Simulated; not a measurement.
Geometry (Å), basis def2-TZVPD:
```xyz
3

N      0.00000     0.00000    -1.22417
C      0.00000     0.00000     0.00000
N      0.00000     0.00000     1.22417
```

Output of a run of the program:

```
Functional definition: r2SCAN
integrals: 0.02 GiB planned
532 factors; their error is unknown
mean field: 0.33 GiB planned
mean field evaluation 1: about -4010.7592 eV, gradient 2.2e1 eV
mean field evaluation 2: about -4011.6690 eV, gradient 1.8e1 eV
mean field evaluation 4: about -4012.9036 eV, gradient 1.7e0 eV
mean field evaluation 8: about -4012.9249 eV, gradient 2.0e-2 eV
mean field evaluation 16: about -4012.9249 eV, gradient 1.4e-5 eV
mean field -4012.92486252 eV, -147.4722686394 hartree, gradient 1.4e-5 eV, S^2 2.072090; 0 other end points of the search recorded, 0 dependent functions left out
the calculation of the forces begins
reference -4012.92487210 eV, -147.4722689916 hartree; 11, 9 occupied and 100, 102 virtual orbitals, 532 factors
Total energy: -4012.92487210 eV, -147.4722689916 hartree
Atom 0 at    -0.000000    -0.000000    -1.224168 Å, force     0.000000    -0.000000    -0.262260 eV/Å
Atom 1 at     0.000000     0.000000     0.000000 Å, force    -0.000000     0.000000    -0.000000 eV/Å
Atom 2 at     0.000000     0.000000     1.224168 Å, force     0.000000    -0.000000     0.262260 eV/Å
Dipole moment:     0.000000     0.000000    -0.000000 e Å
```

Problem. Write an input that produces this run.

Solution. Several could match; the one computed here: 
Input:
```yaml
crystal:
  periodic: [false, false, false]
  atoms:
    - {symbol: N, position_ang: [-0.00000000, -0.00000000, -1.22416834]}
    - {symbol: C, position_ang: [0.00000000, 0.00000000, 0.00000000]}
    - {symbol: N, position_ang: [0.00000000, 0.00000000, 1.22416834]}
basis:
  gaussian:
    orbitals: def2-TZVPD
hamiltonian:
  xc: {name: r2SCAN}
magnetization: {spin_polarized: true, initial_magnetization: 2}
output: {forces: true}
```
